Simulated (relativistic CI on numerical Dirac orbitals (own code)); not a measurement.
**Line list: Forbidden lines, Rn LXVIII**

Method of calculation: Dirac-Coulomb-Breit CI, KLI orbitals optimised for each configuration, a model potential for QED, unscaled Slater integrals (own radial code, finite nucleus).

CI space (outside the closed core [Ne]): 3s2 3p6 3d, 3s2 3p5 3d2, 3s 3p6 3d2, 3s2 3p6 4s, 3s2 3p6 4p, 3s2 3p6 4d, 3s2 3p5 3d 4s, 3s2 3p6 4f, 3s2 3p5 3d 4p, 3p6 3d3, 3p5 3d4, 3p5 3d3 4s. Double excitations out of closed p, d and f shells are left out; levels of such configurations are missing from the list, as are those of other unlisted configurations, and high levels can miss mixing partners. These lack a partner that the ground configuration has and come out too high: 3s2 3p5 3d 4p.

```tsv
λ vac (Å)	Lower	Upper	Type	A (s⁻¹)	E lower (Ry)	E upper (Ry)
8.2174	3s 3p6 3d2 4F_3/2 [43]	3p6 3d3 4P_1/2 [69]	E2	3.05e+09	96.318	207.213
8.2307	3s 3p6 3d2 4F_3/2 [43]	3p6 3d3 2G_7/2 [68]	E2	9.50e+08	96.318	207.033
8.2533	3s 3p6 3d2 4P_1/2 [47]	3p6 3d3 2D_5/2 [70]	E2	2.57e+09	99.078	209.491
8.2566	3s 3p6 3d2 4F_3/2 [43]	3p6 3d3 4P_3/2 [66]	E2	2.72e+09	96.318	206.686
8.2959	3s 3p6 3d2 4F_5/2 [44]	3p6 3d3 2G_7/2 [68]	E2	1.91e+09	97.188	207.033
8.3008	3s 3p6 3d2 4F_3/2 [43]	3p6 3d3 4F_5/2 [65]	E2	1.87e+09	96.318	206.100
8.3044	3s 3p6 3d2 4F_5/2 [44]	3p6 3d3 2H_9/2 [67]	E2	2.69e+09	97.188	206.921
8.3671	3s 3p6 3d2 4F_5/2 [44]	3p6 3d3 4F_5/2 [65]	E2	1.17e+09	97.188	206.100
9.0650	3s 3p6 3d2 2G_9/2 [54]	3p6 3d3 2D_5/2 [70]	E2	1.66e+09	108.965	209.491
9.1987	3s 3p6 3d2 4F_5/2 [52]	3p6 3d3 2H_9/2 [67]	E2	5.88e+08	107.856	206.921
9.2034	3s 3p6 3d2 2P_1/2 [58]	3p6 3d3 2D_5/2 [70]	E2	5.96e+08	110.476	209.491
9.2414	3s 3p6 3d2 4F_7/2 [51]	3p6 3d3 4F_5/2 [65]	E2	1.87e+09	107.492	206.100
9.2590	3s 3p6 3d2 4F_5/2 [44]	3p6 3d3 2D_3/2 [64]	E2	3.55e+09	97.188	195.608
9.2922	3s 3p6 3d2 2G_9/2 [54]	3p6 3d3 2G_7/2 [68]	E2	1.04e+09	108.965	207.033
9.3028	3s 3p6 3d2 2G_9/2 [54]	3p6 3d3 2H_9/2 [67]	E2	1.32e+09	108.965	206.921
9.3189	3s 3p6 3d2 2F_5/2 [55]	3p6 3d3 2G_7/2 [68]	E2	8.22e+08	109.246	207.033
9.3338	3s 3p6 3d2 4P_3/2 [53]	3p6 3d3 4F_5/2 [65]	E2	4.01e+08	108.468	206.100
9.3782	3s 3p6 3d2 2G_7/2 [56]	3p6 3d3 2H_9/2 [67]	E2	1.23e+09	109.753	206.921
9.4087	3s 3p6 3d2 2F_5/2 [55]	3p6 3d3 4F_5/2 [65]	E2	4.70e+08	109.246	206.100
17.058	3s2 3p5 3d2 4G°_11/2 [23]	3s2 3p5 3d2 2G°_9/2 [46]	M1	1.98e+09	45.385	98.808
17.074	3s2 3p5 3d2 2D°_5/2 [24]	3s2 3p5 3d2 2F°_5/2 [49]	M1	5.92e+08	46.141	99.513
17.198	3s2 3p5 3d2 2D°_5/2 [24]	3s2 3p5 3d2 2P°_3/2 [48]	M1	7.69e+08	46.141	99.128
17.249	3s2 3p5 3d2 2H°_11/2 [13]	3s2 3p5 3d2 2H°_9/2 [39]	M1	1.94e+09	34.939	87.770
17.249	3s2 3p5 3d2 2F°_7/2 [26]	3s2 3p5 3d2 2F°_5/2 [49]	M1	1.94e+09	46.685	99.513
17.297	3s2 3p5 3d2 2G°_7/2 [14]	3s2 3p5 3d2 2H°_9/2 [39]	M1	1.11e+08	35.088	87.770
17.340	3s2 3p5 3d2 4G°_9/2 [9]	3s2 3p5 3d2 4G°_7/2 [35]	M1	1.63e+09	33.969	86.521
17.372	3s2 3p5 3d2 4F°_9/2 [25]	3s2 3p5 3d2 2G°_9/2 [46]	M1	9.58e+08	46.353	98.808
17.494	3s2 3p5 3d2 2P°_3/2 [29]	3s2 3p5 3d2 2P°_1/2 [50]	M1	1.76e+09	49.501	101.591
17.581	3s2 3p5 3d2 2S°_1/2 [15]	3s2 3p5 3d2 4P°_1/2 [38]	M1	6.21e+08	35.730	87.563
17.601	3s2 3p5 3d2 2P°_1/2 [27]	3s2 3p5 3d2 2P°_3/2 [48]	M1	7.98e+08	47.354	99.128
17.638	3s2 3p5 3d2 2F°_7/2 [16]	3s2 3p5 3d2 2H°_9/2 [39]	M1	2.11e+08	36.106	87.770
17.787	3s2 3p5 3d2 2G°_9/2 [18]	3s2 3p5 3d2 2H°_9/2 [39]	M1	9.03e+08	36.537	87.770
17.872	3s2 3p5 3d2 2P°_3/2 [31]	3s2 3p5 3d2 2P°_1/2 [50]	M1	1.44e+09	50.602	101.591
17.884	3s2 3p5 3d2 4S°_3/2 [19]	3s2 3p5 3d2 4P°_1/2 [38]	M1	1.40e+09	36.609	87.563
17.927	3s2 3p5 3d2 2F°_7/2 [28]	3s2 3p5 3d2 2F°_5/2 [49]	M1	2.25e+08	48.681	99.513
18.179	3s2 3p5 3d2 2F°_7/2 [28]	3s2 3p5 3d2 2G°_9/2 [46]	M1	2.88e+08	48.681	98.808
18.362	3s2 3p5 3d2 2P°_3/2 [29]	3s2 3p5 3d2 2P°_3/2 [48]	M1	5.43e+08	49.501	99.128
18.562	3s2 3p5 3d2 2D°_5/2 [30]	3s2 3p5 3d2 2F°_5/2 [49]	M1	2.74e+08	50.420	99.513
18.631	3s2 3p5 3d2 2P°_3/2 [31]	3s2 3p5 3d2 2F°_5/2 [49]	M1	1.16e+08	50.602	99.513
18.709	3s2 3p5 3d2 2D°_5/2 [30]	3s2 3p5 3d2 2P°_3/2 [48]	M1	3.57e+08	50.420	99.128
18.779	3s2 3p5 3d2 2P°_3/2 [31]	3s2 3p5 3d2 2P°_3/2 [48]	M1	6.90e+08	50.602	99.128
18.921	3s2 3p5 3d2 2P°_1/2 [22]	3s2 3p5 3d2 4P°_1/2 [38]	M1	7.56e+08	39.402	87.563
79.452	3s2 3p6 3d 2D_3/2 [1]	3s2 3p6 3d 2D_5/2 [2]	M1	2.11e+07	0.000	11.469
79.825	3s2 3p5 3d2 4G°_9/2 [9]	3s2 3p5 3d2 4G°_11/2 [23]	M1	2.75e+07	33.969	45.385
87.007	3s2 3p5 3d2 2G°_7/2 [6]	3s2 3p5 3d2 4G°_9/2 [9]	M1	2.74e+07	23.496	33.969
```

Terms are leading LS components. Brackets give the number of a level in order of energy, since labels repeat. The list gives strong lines, with weight on those to low levels, among the lowest 200 of 570 levels, so that lines to higher ones, which can be the strongest, are missing. Levels whose partners in the same complex of configurations lie outside the list can be far off, and so can their lines. Rates are taken at the computed energies, electric ones in the length gauge.

At this charge energies of transitions that change n are usually good to better than 1 %, and those within a shell (Δn = 0) to a few per cent.

LS names give the leading component of a level, which can be under half, so a name can repeat, a term be missing and a line seem to break the LS rules.

Time and hardware: the run behind this took 0.48 s of wall time on one thread of Intel Xeon Platinum 8488C (Sapphire Rapids). The host was shared with other jobs, which can slow a run.
